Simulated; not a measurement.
Th2+, 88 electrons, occupied as [Hg] 5f1 6p5.5 6d1 6f0.5 (fractional occupations, a model configuration). Calculated with a radial shooting solver on a logarithmic mesh with Libxc functionals: scalar-relativistic Kohn-Sham, r2SCAN, spin-polarised, spherical densities, finite nucleus; open shells are filled with parallel spins first (spin-orbit coupling, left out, can overturn this in heavy ions); meta-GGA in the generalised Kohn-Sham scheme; Fermi nuclear charge, rms radius 5.7848 fm. Some entries of the table are withheld. Estimate them.

orbital  occ.  eigenvalue (eV)  r(max) (bohr)
1s up       1        -110049.1       0.008451
1s down     1        -110049.1       0.008451
2s up       1        -20453.19        0.04994
2s down     1        -20453.16        0.04994
2p up       3        -17126.14        0.04242
2p down     3        -17126.11        0.04242
3s up       1        -5149.554         0.1411
3s down     1        -5149.439         0.1411
3p up       3        -4217.019         0.1433
3p down     3        -4216.897         0.1433
3d up       5        -3376.199         0.1172
3d down     5        -3376.091         0.1172
4s up       1        -1312.097         0.3149
4s down     1        -1312.003         0.3149
4p up       3        -1006.018         0.3353
4p down     3        -1005.943         0.3353
4d up       5        -686.2075         0.3389
4d down     5        -686.1190         0.3389
4f up       7        -344.3744         0.2970
4f down     7        -344.2350         0.2970
5s up       1        -299.3964         0.6611
5s down     1        -298.9476         0.6609
5p up       3        -206.4575         0.7330
5p down     3        -205.8916         0.7326
5d up       5        -105.0862         0.8345
5d down     5        -104.3271         0.8339
6s up       1         -60.6817          1.426
6s down     1         -59.3514          1.424
6p up       3         -38.1921          1.692
6p down   2.5         -36.6218          1.685
5f up       1         -16.9205            (1)
6d up       1         -16.2291            (2)
7s up       0         -15.7963          3.288
5f down     0         -15.4017            (3)
6d down     0         -14.0511            (4)
7s down     0         -13.4604          3.273
7p up       0              (5)          4.205
6f up     0.5          -5.4389          5.990

Answer. 
(1) 5f up r(max) (bohr): 1.167
(2) 6d up r(max) (bohr): 2.317
(3) 5f down r(max) (bohr): 1.153
(4) 6d down r(max) (bohr): 2.277
(5) 7p up eigenvalue (eV): -11.0062

Timing: the calculation behind this took 0.36 s of wall time on one thread (processor not recorded).
